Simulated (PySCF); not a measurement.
PySCF input for Zn(H)(Et) (C₂H₆Zn), SMILES C[CH2][ZnH], PBE0/def2-TZVPD. Coordinates come from a PBE-D3(BJ)/def2-SVP optimisation.

```python
import numpy as np
from pyscf import gto, scf, dft, lo
from pyscf.data import radii
from pyscf.prop.polarizability import rks as pol

mol = gto.M(
    atom='''
    Zn   -0.04804877   -0.84906161    0.00000000
    H    -0.59597172   -2.30560559   -0.00000000
    C     0.65286005    0.97873437    0.00000000
    C    -0.40607250    2.09099695    0.00000000
    H     1.32132980    1.08531366   -0.88404568
    H     1.32132980    1.08531365    0.88404568
    H    -1.06745828    2.04104911    0.89063401
    H    -1.06745828    2.04104911   -0.89063401
    H     0.04896658    3.10634041    0.00000000
    ''',
    basis='def2-TZVPD',
    charge=0,
    spin=0,
    symmetry=True,
    max_memory=1600,
    verbose=4,
)
mf = dft.RKS(mol, xc='pbe0').density_fit(auxbasis='def2-universal-jkfit')
mf.grids.level = 3
mf.conv_tol = 1e-10
mf.max_cycle = 100
mf.kernel()
mf.analyze()

# [left out here: the lines that compute and print the populations, bond orders and multipoles]
```

Output:

```
PySCF version 2.14.0

[INPUT] verbose = 4
[INPUT] num. atoms = 9
[INPUT] num. electrons = 48
[INPUT] charge = 0
[INPUT] spin (= nelec alpha-beta = 2S) = 0
[INPUT] symmetry True subgroup None
[INPUT] Mole.unit = angstrom
[INPUT] Symbol           X                Y                Z      unit          X                Y                Z       unit  Magmom
[INPUT]  1 Zn    -0.048048770000  -0.849061610000   0.000000000000 AA   -0.090799015922  -1.604493905782   0.000000000000 Bohr   0.0
[INPUT]  2 H     -0.595971720000  -2.305605590000   0.000000000000 AA   -1.126223328786  -4.356963116366   0.000000000000 Bohr   0.0
[INPUT]  3 C      0.652860050000   0.978734370000   0.000000000000 AA    1.233726692170   1.849539907999   0.000000000000 Bohr   0.0
[INPUT]  4 C     -0.406072500000   2.090996950000   0.000000000000 AA   -0.767365811717   3.951411562801   0.000000000000 Bohr   0.0
[INPUT]  5 H      1.321329800000   1.085313660000  -0.884045680000 AA    2.496951442226   2.050945576649  -1.670604216805 Bohr   0.0
[INPUT]  6 H      1.321329800000   1.085313650000   0.884045680000 AA    2.496951442226   2.050945557752   1.670604216805 Bohr   0.0
[INPUT]  7 H     -1.067458280000   2.041049110000   0.890634010000 AA   -2.017203798599   3.857023824687   1.683054356123 Bohr   0.0
[INPUT]  8 H     -1.067458280000   2.041049110000  -0.890634010000 AA   -2.017203798599   3.857023824687  -1.683054356123 Bohr   0.0
[INPUT]  9 H      0.048966580000   3.106340410000   0.000000000000 AA    0.092533425457   5.870132624569   0.000000000000 Bohr   0.0

nuclear repulsion = 156.008349261211
point group symmetry = Cs
symmetry origin: [ 3.93692939e-09 -1.18107901e-09  0.00000000e+00]
symmetry axis x: [ 1.00000000e+00  2.23011329e-09 -8.39733900e-19]
symmetry axis y: [ 2.23011329e-09 -1.00000000e+00  1.16151367e-10]
symmetry axis z: [-6.12127904e-18  1.16151367e-10  1.00000000e+00]
num. orbitals of irrep A' = 116
num. orbitals of irrep A" = 63
number of shells = 73
number of NR pGTOs = 268
number of NR cGTOs = 179
basis = def2-TZVPD
ecp = {}


[settings echo left out]
init E= -1858.409822423
HOMO (A') = -0.282612299092687  LUMO (A') = -0.0320834576544922  gap/eV = 6.81724
cycle= 1 E= -1858.7714221575  delta_E= -0.362  |g|= 0.953  |ddm|=  2.6
HOMO (A') = -0.220157708364408  LUMO (A') = -0.0284122916606293  gap/eV = 5.21766
cycle= 2 E= -1858.58626298804  delta_E= 0.185  |g|= 1.81  |ddm|= 2.19
HOMO (A') = -0.251387390018493  LUMO (A') = -0.0189260709859909  gap/eV = 6.32559
cycle= 3 E= -1858.86709002839  delta_E= -0.281  |g|= 0.0795  |ddm|= 1.24
HOMO (A') = -0.2622924798243  LUMO (A') = -0.01870954475433  gap/eV = 6.62823
cycle= 4 E= -1858.86837783301  delta_E= -0.00129  |g|= 0.0404  |ddm|= 0.148
HOMO (A') = -0.258473454313361  LUMO (A') = -0.0179862370967285  gap/eV = 6.54399
cycle= 5 E= -1858.86874068637  delta_E= -0.000363  |g|= 0.00918  |ddm|= 0.0397
HOMO (A') = -0.259201507128914  LUMO (A') = -0.0182168046490609  gap/eV = 6.55753
cycle= 6 E= -1858.86875383233  delta_E= -1.31e-05  |g|= 0.00209  |ddm|= 0.0114
HOMO (A') = -0.25909191683893  LUMO (A') = -0.0182117447181938  gap/eV = 6.55468
cycle= 7 E= -1858.86875478009  delta_E= -9.48e-07  |g|= 0.000383  |ddm|= 0.00235
HOMO (A') = -0.259101074713922  LUMO (A') = -0.0182051863225716  gap/eV = 6.55511
cycle= 8 E= -1858.86875481519  delta_E= -3.51e-08  |g|= 0.000103  |ddm|= 0.000658
HOMO (A') = -0.259097617081476  LUMO (A') = -0.0182055920015358  gap/eV = 6.55501
cycle= 9 E= -1858.86875481687  delta_E= -1.68e-09  |g|= 1.89e-05  |ddm|= 0.000154
HOMO (A') = -0.259096907285734  LUMO (A') = -0.0182044610504342  gap/eV = 6.55502
cycle= 10 E= -1858.86875481696  delta_E= -8.32e-11  |g|= 2.18e-06  |ddm|= 2.9e-05
HOMO (A') = -0.25909713504748  LUMO (A') = -0.0182047350748107  gap/eV = 6.55502
Extra cycle  E= -1858.86875481694  delta_E= 1.93e-11  |g|= 2.63e-06  |ddm|= 7.74e-06
converged SCF energy = -1858.86875481694
**** SCF Summaries ****
Total Energy =                       -1858.868754816937098
Nuclear Repulsion Energy =             156.008349261210753
One-electron Energy =                -2899.201582136442084
Two-electron Energy =                  884.324478058294289
Two-electron Coulomb Energy =          968.167405923319166
DFT Exchange-Correlation Energy =      -83.842927865024890
HOMO-LUMO gap [eV] =                     6.555016084940529
Wave-function symmetry = A'
occupancy for each irrep:     A'   A"
                              18    6
**** MO energy ****
MO #1 (A' #1), energy= -347.603099763817 occ= 2
MO #2 (A' #2), energy= -42.3467395373073 occ= 2
MO #3 (A' #3), energy= -37.2877530492361 occ= 2
MO #4 (A" #1), energy= -37.2876634650048 occ= 2
MO #5 (A' #4), energy= -37.2848086873528 occ= 2
MO #6 (A' #5), energy= -10.215168559643 occ= 2
MO #7 (A' #6), energy= -10.2071334648939 occ= 2
MO #8 (A' #7), energy= -4.8884779781919 occ= 2
MO #9 (A' #8), energy= -3.26495946624199 occ= 2
MO #10 (A" #2), energy= -3.26474716371528 occ= 2
MO #11 (A' #9), energy= -3.25802378601205 occ= 2
[...]
pop of  0 Zn 4pz          0.00139
pop of  0 Zn 5px          0.00216
pop of  0 Zn 5py          0.01290
pop of  0 Zn 5pz          0.00075
pop of  0 Zn 6px          0.00009
pop of  0 Zn 6py          0.00018
pop of  0 Zn 6pz          0.00007
pop of  0 Zn 7px          0.00003
pop of  0 Zn 7py          0.00017
pop of  0 Zn 7pz          0.00000
pop of  0 Zn 3dxy         1.97907
pop of  0 Zn 3dyz         1.99651
pop of  0 Zn 3dz^2        1.98502
pop of  0 Zn 3dxz         1.99872
pop of  0 Zn 3dx2-y2      1.97427
pop of  0 Zn 4dxy         0.00050
pop of  0 Zn 4dyz         0.00024
pop of  0 Zn 4dz^2        0.00043
pop of  0 Zn 4dxz         0.00023
pop of  0 Zn 4dx2-y2      0.00063
pop of  0 Zn 5dxy         0.00092
pop of  0 Zn 5dyz         0.00101
pop of  0 Zn 5dz^2        0.00089
pop of  0 Zn 5dxz         0.00091
pop of  0 Zn 5dx2-y2      0.00095
pop of  0 Zn 6dxy         0.00033
pop of  0 Zn 6dyz         0.00014
pop of  0 Zn 6dz^2        0.00014
pop of  0 Zn 6dxz         0.00001
pop of  0 Zn 6dx2-y2      0.00034
pop of  0 Zn 4f-3         0.00000
pop of  0 Zn 4f-2         0.00000
pop of  0 Zn 4f-1         0.00000
pop of  0 Zn 4f+0         0.00000
pop of  0 Zn 4f+1         0.00000
pop of  0 Zn 4f+2         0.00000
pop of  0 Zn 4f+3         0.00000
pop of  1 H 1s            1.40847
pop of  1 H 2s            0.01034
pop of  1 H 3s            0.00538
pop of  1 H 2px           0.00093
pop of  1 H 2py           0.00434
pop of  1 H 2pz           0.00043
pop of  1 H 3px           0.00027
pop of  1 H 3py           0.00101
pop of  1 H 3pz           0.00018
pop of  2 C 1s            1.99991
pop of  2 C 2s            1.14293
pop of  2 C 3s            0.00511
pop of  2 C 4s            0.00182
pop of  2 C 5s            0.00135
pop of  2 C 6s            0.00068
pop of  2 C 2px           1.12119
pop of  2 C 2py           1.28842
pop of  2 C 2pz           1.11730
pop of  2 C 3px           0.00240
pop of  2 C 3py           0.00981
pop of  2 C 3pz           0.00062
pop of  2 C 4px           0.00054
pop of  2 C 4py           0.00129
pop of  2 C 4pz           0.00015
pop of  2 C 3dxy          0.00138
pop of  2 C 3dyz          0.00023
pop of  2 C 3dz^2         0.00124
pop of  2 C 3dxz          0.00104
pop of  2 C 3dx2-y2       0.00216
pop of  2 C 4dxy          0.00029
pop of  2 C 4dyz          0.00041
pop of  2 C 4dz^2         0.00023
pop of  2 C 4dxz          0.00047
pop of  2 C 4dx2-y2       0.00064
pop of  2 C 5dxy          0.00096
pop of  2 C 5dyz          0.00024
pop of  2 C 5dz^2         0.00087
pop of  2 C 5dxz          0.00005
pop of  2 C 5dx2-y2       0.00047
pop of  2 C 4f-3          0.00014
pop of  2 C 4f-2          0.00003
pop of  2 C 4f-1          0.00004
pop of  2 C 4f+0          0.00001
pop of  2 C 4f+1          0.00087
pop of  2 C 4f+2          0.00005
pop of  2 C 4f+3          0.00030
pop of  3 C 1s            1.99991
pop of  3 C 2s            1.03758
pop of  3 C 3s            0.00213
pop of  3 C 4s            0.00116
pop of  3 C 5s            0.00011
pop of  3 C 6s            0.00028
pop of  3 C 2px           1.07909
pop of  3 C 2py           1.07595
pop of  3 C 2pz           1.11801
pop of  3 C 3px           0.00120
pop of  3 C 3py           0.00122
pop of  3 C 3pz           0.00110
pop of  3 C 4px           0.00022
pop of  3 C 4py           0.00053
pop of  3 C 4pz           0.00006
pop of  3 C 3dxy          0.00088
pop of  3 C 3dyz          0.00006
pop of  3 C 3dz^2         0.00071
pop of  3 C 3dxz          0.00129
pop of  3 C 3dx2-y2       0.00137
pop of  3 C 4dxy          0.00025
pop of  3 C 4dyz          0.00004
pop of  3 C 4dz^2         0.00029
pop of  3 C 4dxz          0.00035
pop of  3 C 4dx2-y2       0.00051
pop of  3 C 5dxy          0.00019
pop of  3 C 5dyz          0.00004
pop of  3 C 5dz^2         0.00035
pop of  3 C 5dxz          0.00002
pop of  3 C 5dx2-y2       0.00185
pop of  3 C 4f-3          0.00012
pop of  3 C 4f-2          0.00002
pop of  3 C 4f-1          0.00005
pop of  3 C 4f+0          0.00001
pop of  3 C 4f+1          0.00106
pop of  3 C 4f+2          0.00005
pop of  3 C 4f+3          0.00064
pop of  4 H 1s            0.89159
pop of  4 H 2s            0.00323
pop of  4 H 3s            0.00174
pop of  4 H 2px           0.00071
pop of  4 H 2py           0.00100
pop of  4 H 2pz           0.00034
pop of  4 H 3px           0.00071
pop of  4 H 3py           0.00130
pop of  4 H 3pz           0.00031
pop of  5 H 1s            0.89159
pop of  5 H 2s            0.00323
pop of  5 H 3s            0.00174
pop of  5 H 2px           0.00071
pop of  5 H 2py           0.00100
pop of  5 H 2pz           0.00034
pop of  5 H 3px           0.00071
pop of  5 H 3py           0.00130
pop of  5 H 3pz           0.00031
pop of  6 H 1s            0.89017
pop of  6 H 2s            0.00310
pop of  6 H 3s            0.00184
pop of  6 H 2px           0.00037
pop of  6 H 2py           0.00012
pop of  6 H 2pz           0.00047
pop of  6 H 3px           0.00035
pop of  6 H 3py           0.00049
pop of  6 H 3pz           0.00022
pop of  7 H 1s            0.89017
pop of  7 H 2s            0.00310
pop of  7 H 3s            0.00184
pop of  7 H 2px           0.00037
pop of  7 H 2py           0.00012
pop of  7 H 2pz           0.00047
pop of  7 H 3px           0.00035
pop of  7 H 3py           0.00049
pop of  7 H 3pz           0.00022
pop of  8 H 1s            0.88967
pop of  8 H 2s            0.00305
pop of  8 H 3s            0.00196
pop of  8 H 2px           0.00024
pop of  8 H 2py           0.00060
pop of  8 H 2pz           0.00006
pop of  8 H 3px           0.00046
pop of  8 H 3py           0.00019
pop of  8 H 3pz           0.00033
 [note: PySCF takes these on meta-Lowdin orbitals]
 ** Mulliken atomic charges  **
charge of    0Zn =      0.95841
charge of    1H =     -0.43137
charge of    2C =     -0.70565
charge of    3C =     -0.32868
charge of    4H =      0.09905
charge of    5H =      0.09905
charge of    6H =      0.10287
charge of    7H =      0.10287
charge of    8H =      0.10344
Dipole moment(X, Y, Z, Debye):  0.27790,  0.51171,  0.00000
Mulliken charges [-0.0654  0.0453 -0.2213 -0.8125  0.2491  0.2491  0.1842  0.1842  0.1873] spin [0. 0. 0. 0. 0. 0. 0. 0. 0.]
lowdin charges [ 0.7071 -0.202  -0.4587 -0.2647  0.0203  0.0203  0.0569  0.0569  0.064 ] spin [0. 0. 0. 0. 0. 0. 0. 0. 0.]
meta_lowdin charges [ 0.9584 -0.4314 -0.7056 -0.3287  0.0991  0.0991  0.1029  0.1029  0.1034] spin [0. 0. 0. 0. 0. 0. 0. 0. 0.]
IAO charges [ 1.0712 -0.4887 -0.8227 -0.4103  0.129   0.129   0.1314  0.1314  0.1298] spin [0. 0. 0. 0. 0. 0. 0. 0. 0.]
bond order Zn1-H2: Mayer 0.918, Wiberg (Lowdin) 0.965
bond order Zn1-C3: Mayer 0.617, Wiberg (Lowdin) 0.837
bond order H2-C3: Mayer 0.071, Wiberg (Lowdin) 0.160
bond order Zn1-C4: Mayer 0.243, Wiberg (Lowdin) 0.173
bond order C3-C4: Mayer 0.976, Wiberg (Lowdin) 1.569
bond order Zn1-H5: Mayer 0.020, Wiberg (Lowdin) 0.115
bond order C3-H5: Mayer 0.939, Wiberg (Lowdin) 0.934
bond order C4-H5: Mayer 0.008, Wiberg (Lowdin) 0.187
bond order Zn1-H6: Mayer 0.020, Wiberg (Lowdin) 0.115
bond order C3-H6: Mayer 0.939, Wiberg (Lowdin) 0.934
bond order C4-H6: Mayer 0.008, Wiberg (Lowdin) 0.187
bond order H5-H6: Mayer 0.068, Wiberg (Lowdin) 0.127
bond order C3-H7: Mayer 0.029, Wiberg (Lowdin) 0.177
bond order C4-H7: Mayer 0.964, Wiberg (Lowdin) 0.890
bond order C3-H8: Mayer 0.029, Wiberg (Lowdin) 0.177
bond order C4-H8: Mayer 0.964, Wiberg (Lowdin) 0.890
bond order H7-H8: Mayer 0.045, Wiberg (Lowdin) 0.114
bond order C3-H9: Mayer -0.001, Wiberg (Lowdin) 0.173
bond order C4-H9: Mayer 0.989, Wiberg (Lowdin) 0.885
bond order H7-H9: Mayer 0.056, Wiberg (Lowdin) 0.114
bond order H8-H9: Mayer 0.056, Wiberg (Lowdin) 0.114
dipole / D [0.2779 0.5117 0.    ] traceless quadrupole (Buckingham) / D A [[ 2.2648 -2.7399  0.    ]
 [-2.7399 -6.1835 -0.    ]
 [ 0.     -0.      3.9186]]
ESP charges [ 0.5087 -0.3053 -0.2021 -0.0347  0.0062  0.0062  0.0015  0.0015  0.0181]
Isotropic polarizability 54.4239551706
Polarizability anisotropy 21.5012933271
 [note: in bohr^3, from the diagonal elements only (49.21, 68.60, 45.47); the xy element, 2.62, is left out, so the rotation-invariant anisotropy is slightly larger]
```

Self-consistency was reached.
